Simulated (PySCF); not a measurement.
The aim was a calculation of F, charge -1, singlet with MP2/def2-SV(P) (PySCF).

PySCF was given this input:
```python
from pyscf import gto, scf, mp

mol = gto.Mole()
mol.atom = '''
    F     0.000000    0.000000    0.000000
'''
mol.basis = 'def2-sv(p)'
mol.charge = -1
mol.spin = 2
mol.verbose = 4
mol.build()

mf = scf.UHF(mol)
mf.kernel()

pt = mp.MP2(mf)
pt.kernel()
print('E(MP2) = %.10f' % pt.e_tot)
```

The log (banner, timings and long lists left out):

```
PySCF version 2.14.0

[INPUT] verbose = 4
[INPUT] num. atoms = 1
[INPUT] num. electrons = 10
[INPUT] charge = -1
[INPUT] spin (= nelec alpha-beta = 2S) = 2
[INPUT] symmetry False subgroup None
[INPUT] Mole.unit = angstrom
[INPUT] Symbol           X                Y                Z      unit          X                Y                Z       unit  Magmom
[INPUT]  1 F      0.000000000000   0.000000000000   0.000000000000 AA    0.000000000000   0.000000000000   0.000000000000 Bohr   0.0

nuclear repulsion = 0
number of shells = 6
number of NR pGTOs = 24
number of NR cGTOs = 14
basis = def2-sv(p)
ecp = {}

******** <class 'pyscf.scf.uhf.UHF'> ********
method = UHF
initial guess = minao
damping factor = 0
level_shift factor = 0
DIIS = <class 'pyscf.scf.diis.CDIIS'>
diis_start_cycle = 1
diis_space = 8
diis_damp = 0
SCF conv_tol = 1e-09
SCF conv_tol_grad = None
SCF max_cycles = 50
direct_scf = True
direct_scf_tol = 1e-13
number electrons alpha = 6  beta = 4
Set gradient conv threshold to 3.16228e-05
init E= -98.9113963755293

cycle= 1 E= -98.01677184951  delta_E= 0.895  |g|= 0.27  |ddm|= 5.24

cycle= 2 E= -98.0389504083605  delta_E= -0.0222  |g|= 0.0885  |ddm|= 0.22

cycle= 3 E= -98.0418084827905  delta_E= -0.00286  |g|= 0.0165  |ddm|= 0.0554

cycle= 4 E= -98.0419749823933  delta_E= -0.000166  |g|= 0.00417  |ddm|= 0.0168

cycle= 5 E= -98.0419910501852  delta_E= -1.61e-05  |g|= 0.000597  |ddm|= 0.00625

cycle= 6 E= -98.0419913649838  delta_E= -3.15e-07  |g|= 0.000145  |ddm|= 0.000794

cycle= 7 E= -98.0419913836254  delta_E= -1.86e-08  |g|= 1.13e-05  |ddm|= 0.000225

cycle= 8 E= -98.0419913837079  delta_E= -8.25e-11  |g|= 3.09e-07  |ddm|= 1.47e-05

Extra cycle  E= -98.041991383708  delta_E= -1.28e-13  |g|= 9.99e-08  |ddm|= 2.1e-07
converged SCF energy = -98.041991383708  <S^2> = 2.0020885  2S+1 = 3.001392

******** <class 'pyscf.mp.ump2.UMP2'> ********
nocc = (np.int64(6), np.int64(4)), nmo = (14, 14)
E(UMP2) = -98.1995997404203  E_corr = -0.157608356712251
E(SCS-UMP2) = -98.1932572924145  E_corr = -0.151265908706502
E_corr(same-spin) = -0.0436893684786916
E_corr(oppo-spin) = -0.113918988233559
E(MP2) = -98.1995997404
```

### Question
Why isn't this the intended calculation, and what should change?

### Answer
The spin was typed as 2, another state of the same parity. The run ends without an error, but with the wrong result: -98.19960 Eh against -99.47144 Eh for the correct input (798.1 kcal/mol). Signs: electrons (alpha, beta) 6, 4 in place of 5, 5; <S^2> 2.00 in place of 0.00; MP2 correlation energy -0.1576 Eh in place of -0.1909 Eh. Mend: spin=0.
```diff
 mol.charge = -1
-mol.spin = 2
+mol.spin = 0
 mol.build()
-mf = scf.UHF(mol)
+mf = scf.RHF(mol)
 mf.kernel()
```
